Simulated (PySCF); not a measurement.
Telling isomers of C5H14OSi3 apart by NMR

PySCF 2.14.0 with density-fitted response routines calculation with geometry from GFN2-xTB and NMR shieldings at PBE0/pcSseg-1/GIAO; averaged over atoms made equivalent by symmetry, fast rotation or ring inversion, non-relativistic, in vacuum, single conformer.

Scale: $^{1}$H (σ = 31.72 ppm) and $^{13}$C (σ = 186.93 ppm) vs TMS (reference shieldings calculated alike). Where no couplings were computed, multiplicities follow the n + 1 count of equivalent neighbours, and m marks all less simple cases (inequivalent or close neighbours, rings, F or P nearby). Shifts are as computed. Against solution values, carbons near 30 ppm lie about +3 ppm off and those near 130 ppm about +5 ppm. Of 1211 compounds with measured shifts, 218 miss one by over three times the rms of a fit or turn the order of signals round; such compounds aren't used in these exercises.

(1) Tabulate the signals of `COCC1=C[SiH2]C1([SiH3])[SiH3]`, `C[C@@H]1C[SiH2][C@H]2[SiH2]O[SiH2][C@H]21`, `CCOC1=C[SiH2]C1([SiH3])[SiH3]` and their relative energies.

(2) What is the quickest way to tell C[C@@H]1C[SiH2][C@H]2[SiH2]O[SiH2][C@H]21 from CCOC1=C[SiH2]C1([SiH3])[SiH3]?

(3) What is the quickest way to tell COCC1=C[SiH2]C1([SiH3])[SiH3] from C[C@@H]1C[SiH2][C@H]2[SiH2]O[SiH2][C@H]21?

(4) What is the quickest way to tell COCC1=C[SiH2]C1([SiH3])[SiH3] from CCOC1=C[SiH2]C1([SiH3])[SiH3]?

Results:

(1) 
```tsv
SMILES	carbon types	δC	δH	E rel. (kcal/mol)
COCC1=C[SiH2]C1([SiH3])[SiH3]	2×C 1×CH 1×CH2 1×CH3	177.4, 125.6, 77.6, 59.8, 12.1	5.74 (t, 1H), 4.86 (m, 2H), 4.11 (s, 2H), 4.09 (s, 6H), 3.59 (s, 3H)	98.6
C[C@@H]1C[SiH2][C@H]2[SiH2]O[SiH2][C@H]21	3×CH 1×CH2 1×CH3	43.2, 41.3, 25.9, 24.1, 12.2	5.22 (m, 1H), 5.18 (m, 1H), 5.07 (m, 1H), 5.01 (m, 1H), 4.46 (m, 1H), 4.26 (m, 1H), 1.45 (m, 1H), 1.36 (m, 1H), 1.19 (d, 3H), 1.16 (m, 1H), 1.10 (m, 1H), 0.65 (m, 1H)	0.0
CCOC1=C[SiH2]C1([SiH3])[SiH3]	2×C 1×CH 1×CH2 1×CH3	179.3, 84.3, 66.3, 16.8, 13.0	4.55 (m, 2H), 4.12 (s, 6H), 4.00 (q, 2H), 3.91 (t, 1H), 1.47 (t, 3H)	84.1
```

Energies are electronic energies at PBE0/pcSseg-1 on these geometries, without zero-point or thermal terms, each for the one conformer computed, which needn't be the lowest.

(2) Both give the same number of carbon signals, but DEPT or the intensities differ. The first has an sp3 CH bonded to 2 Si at 12.2 ppm, the second an alkene carbon bearing oxygen (C) at 179.3 ppm. Their most deshielded carbons lie at 43.2 and 179.3 ppm. In the proton spectra the most deshielded non-exchanging signals are 5.22 (m, 1H) and 4.55 (m, 2H).

(3) Both give the same number of carbon signals, but DEPT or the intensities differ. The first has a fully substituted alkene carbon (C) at 177.4 ppm, the second an sp3 CH bonded to Si at 43.2 ppm. In the proton spectra the most deshielded non-exchanging signals are 5.74 (t, 1H) and 5.22 (m, 1H).

(4) Both give the same number of carbon signals, with the same numbers of each carbon type, so the positions decide. The first has a methyl carbon bonded to O (CH3) at 59.8 ppm, the second a methyl carbon (CH3) at 16.8 ppm. Their most deshielded carbons lie at 177.4 and 179.3 ppm. In the proton spectra the most deshielded non-exchanging signals are 5.74 (t, 1H) and 4.55 (m, 2H).

Run times: 3 timed runs behind this (PBE0/pcSseg-1 NMR shielding; inputs of 23 atoms) needed 74 s to 3.2 min of wall time each, on one thread of various Arm Neoverse and Intel Xeon processors. The hosts were shared with other jobs.
